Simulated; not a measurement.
A nudged elastic band was laid between two geometries of C3H4BrCl (9 atoms, charge 0, multiplicity 1).

Theory: RKS r2SCAN-D4/def2-SVP.

```
movable images  : 7
climbing image  : yes
spring          : 5.0 eV/Å²
optimiser       : quadratic models (default)
start path      : through a guess of the saddle point
force threshold : 0.03 eV/Å
iteration limit : 60
end points      : relaxed
```

Initial state:

```xyz
9
Properties=species:S:1:pos:R:3
C 0.035 0.620 1.328
C -0.500 0.018 0.260
C 0.314 -0.429 -0.897
Cl 0.092 -2.181 -1.191
Br -0.187 0.602 -2.506
H -0.589 0.938 2.167
H 1.111 0.816 1.398
H -1.575 -0.178 0.187
H 1.388 -0.251 -0.764
```

Final state:

```xyz
9
Properties=species:S:1:pos:R:3
C 0.390 0.188 1.155
C -0.362 0.351 -0.122
C -0.223 -0.401 -1.224
Cl 0.886 -1.726 -1.353
Br -1.246 -0.086 -2.787
H -0.305 0.018 1.994
H 0.952 1.107 1.393
H -1.102 1.156 -0.183
H 1.097 -0.651 1.110
```

(1) Which bonds break or form, and what moves?

(2) What energy profile does the band end with?

(3) What is the geometry of the highest image?

Results:

(1) Bonds broken: C3–H9. Bonds formed: C1–H9.

(2) The run converged. The highest image is number 4 of 0 to 8, 3.55 eV above the first end and 3.74 eV above the last; the last end lies 0.18 eV below the first. Neighbouring images differ by up to 1.8 eV, so the band resolves the path poorly. A vibrational analysis at the climbing image gives one clearly imaginary mode, 1761i cm⁻¹: a first-order saddle point. The orbitals stay closed-shell, which can raise the energy where a bond breaks towards radicals; this wasn't checked here.

```tsv
image	path coordinate (Å)	energy (eV)	C3–H9 (Å)	C1–H9 (Å)
0	0.00	0.00	1.10	2.64
1	0.51	0.09	1.10	2.48
2	1.02	0.63	1.10	2.21
3	1.52	1.99	1.16	1.86
4	2.03	3.55	1.48	1.42
5	2.63	1.73	2.04	1.12
6	3.23	0.48	2.42	1.09
7	3.83	-0.03	2.61	1.10
8	4.43	-0.18	2.69	1.10
```

(3) 
```xyz
9
Properties=species:S:1:pos:R:3
C 0.215 0.337 1.157
C -0.694 0.209 0.078
C 0.114 -0.342 -0.953
Cl 0.387 -2.111 -1.007
Br -0.162 0.333 -2.757
H -0.074 0.171 2.210
H 0.994 1.109 1.059
H -1.759 0.471 0.025
H 1.068 -0.222 0.171
```

Run time: 2.3 min on 2 threads of AMD EPYC 9R45 96-Core Processor (Zen 5) (shared host), peak memory 0.2 GiB.
